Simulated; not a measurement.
Species: Cm78+. Configuration: [Ar].

All-electron calculation, scalar-relativistic Kohn-Sham, r2SCAN, spin-polarised, spherical densities, finite nucleus; meta-GGA in the generalised Kohn-Sham scheme; Fermi nuclear charge, rms radius 5.8153 fm. Program: a radial shooting solver on a logarithmic mesh with Libxc functionals.

Energy parts (eV):
part                       energy
total                  -640193.87
kinetic                 801687.09
electron-nucleus      -1491368.12
Hartree                  56327.62
exchange-correlation     -6840.45

Orbitals (lengths in bohr, moments of r in powers of bohr):
| orbital | occ. | eigenvalue (eV) | <r> | <1/r> |
|---|---|---|---|---|
| 1s | 2 | -135839.8 | 0.01280 | 132.6 |
| 2s | 2 | -31340.57 | 0.05330 | 31.56 |
| 2p | 6 | -26897.90 | 0.05013 | 25.72 |
| 3s | 2 | -12296.91 | 0.1314 | 12.28 |
| 3p | 6 | -11024.17 | 0.1340 | 10.66 |
| 3d | 0 | -10168.03 | 0.1200 | 9.843 |
| 4s | 0 | -6387.327 | 0.2491 | 6.348 |

The highest occupied level is 3p at -11024.2 eV. For comparison, the ionisation energy in NIST's Atomic Spectra Database is 10760 eV (theoretical). In exact Kohn-Sham theory the highest level is minus the ionisation energy, but local and semilocal functionals leave it too shallow, through self-interaction and a potential that decays too fast; potentials with the right tail come closer. The electron density at the nucleus is 9.597e+06 e/bohr^3 (large components only). The density falls to 0.001 e/bohr^3 at r = 0.44 bohr.

Beside tabulated values, note that scalar-relativistic runs lack spin-orbit coupling.

The calculation behind this took 0.12 s on one thread (processor not recorded).
